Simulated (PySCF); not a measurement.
Point-charge models of `CC1=C[C@H](F)CO1` against its computed dipole.

Coordinates (GFN2-xTB, Å) and charges (e) from the PBE0/pcSseg-1 density (PySCF):

```json
{"atom": "C1", "x": "2.176", "y": "-0.296", "z": "0.013", "Mulliken": "-0.1522", "IAO": "-0.4379", "Hirshfeld": "-0.1133", "ESP-fitted": "-0.7913"}
{"atom": "C2", "x": "0.704", "y": "-0.106", "z": "-0.018", "Mulliken": "+0.0875", "IAO": "+0.2349", "Hirshfeld": "+0.0879", "ESP-fitted": "+0.5279"}
{"atom": "C3", "x": "-0.022", "y": "0.884", "z": "-0.538", "Mulliken": "-0.2317", "IAO": "-0.3002", "Hirshfeld": "-0.1247", "ESP-fitted": "-0.5793"}
{"atom": "C4", "x": "-1.468", "y": "0.627", "z": "-0.261", "Mulliken": "+0.1544", "IAO": "+0.1563", "Hirshfeld": "+0.0514", "ESP-fitted": "+0.4503"}
{"atom": "F5", "x": "-2.006", "y": "1.579", "z": "0.601", "Mulliken": "-0.3445", "IAO": "-0.3424", "Hirshfeld": "-0.1414", "ESP-fitted": "-0.2998"}
{"atom": "C6", "x": "-1.413", "y": "-0.745", "z": "0.431", "Mulliken": "+0.1003", "IAO": "-0.0806", "Hirshfeld": "+0.0021", "ESP-fitted": "-0.2018"}
{"atom": "O7", "x": "-0.041", "y": "-1.093", "z": "0.558", "Mulliken": "-0.4783", "IAO": "-0.3464", "Hirshfeld": "-0.1214", "ESP-fitted": "-0.2874"}
{"atom": "H8", "x": "2.438", "y": "-1.250", "z": "-0.441", "Mulliken": "+0.1379", "IAO": "+0.1655", "Hirshfeld": "+0.0541", "ESP-fitted": "+0.2213"}
{"atom": "H9", "x": "2.668", "y": "0.511", "z": "-0.520", "Mulliken": "+0.1290", "IAO": "+0.1612", "Hirshfeld": "+0.0567", "ESP-fitted": "+0.2303"}
{"atom": "H10", "x": "2.521", "y": "-0.312", "z": "1.045", "Mulliken": "+0.1415", "IAO": "+0.1675", "Hirshfeld": "+0.0557", "ESP-fitted": "+0.2353"}
{"atom": "H11", "x": "0.337", "y": "1.764", "z": "-1.028", "Mulliken": "+0.0826", "IAO": "+0.1623", "Hirshfeld": "+0.0486", "ESP-fitted": "+0.2114"}
{"atom": "H12", "x": "-2.119", "y": "0.652", "z": "-1.142", "Mulliken": "+0.1074", "IAO": "+0.1404", "Hirshfeld": "+0.0410", "ESP-fitted": "+0.0093"}
{"atom": "H13", "x": "-1.915", "y": "-1.523", "z": "-0.151", "Mulliken": "+0.1285", "IAO": "+0.1526", "Hirshfeld": "+0.0510", "ESP-fitted": "+0.1200"}
{"atom": "H14", "x": "-1.861", "y": "-0.692", "z": "1.427", "Mulliken": "+0.1377", "IAO": "+0.1668", "Hirshfeld": "+0.0520", "ESP-fitted": "+0.1536"}
```

Question: What dipole does each set of charges give (1 e·Å = 4.803 D), and what does the density give?

Answer: The full density gives (0.90, -0.95, -1.20) D, 1.77 D in size; dipole vectors point from the negative to the positive end.

| scheme | μx | μy | μz | size (D) | share of the full size (%) | angle to the full dipole (°) |
| --- | --- | --- | --- | --- | --- | --- |
| Mulliken | 1.98 | -1.89 | -1.73 | 3.24 | 183 | 10 |
| IAO | 1.03 | -1.50 | -2.00 | 2.70 | 153 | 8 |
| Hirshfeld | 0.90 | -0.98 | -0.61 | 1.46 | 82 | 18 |
| ESP-fitted | 0.87 | -0.97 | -1.21 | 1.78 | 101 | 1 |

Question: Which set comes closest?

Answer: Length of the difference vector: ESP-fitted 0.04 D, Hirshfeld 0.59 D, IAO 0.98 D, Mulliken 1.54 D. Closest: ESP-fitted. The schemes that divide the density aren't constrained to reproduce the dipole.

Question: What is left for the Hirshfeld atoms' own dipoles?

Answer: The shares of the density sum to the whole, so what Σ q r misses lies in dipoles about the nuclei. The atomic dipoles sum to (0.90, -0.95, -1.20) − (0.90, -0.98, -0.61) = (0.00, 0.03, -0.59) D, 0.59 D in size.

Question: With the origin at the mean of the coordinates, (0.000, 0.000, -0.002) Å, which are the largest single terms, by size, of the Mulliken dipole along the direction of the full one?

Answer: F5 +3.75, H8 +1.46, H14 -1.02, C1 -0.91, H9 +0.88 D; all 14 atoms together +3.19 D. The single terms depend on the origin, their sum doesn't.

Question: Give the size of the full dipole in other units.

Answer: 1.77 D = 0.696 au = 0.368 e·Å = 5.90 × 10⁻³⁰ C·m.

Isolated species at its GFN2-xTB geometry, gas phase.

The PBE0/pcSseg-1 NMR shielding run behind this (14 atoms in its input) needed 14 s of wall time on one thread (processor not recorded).
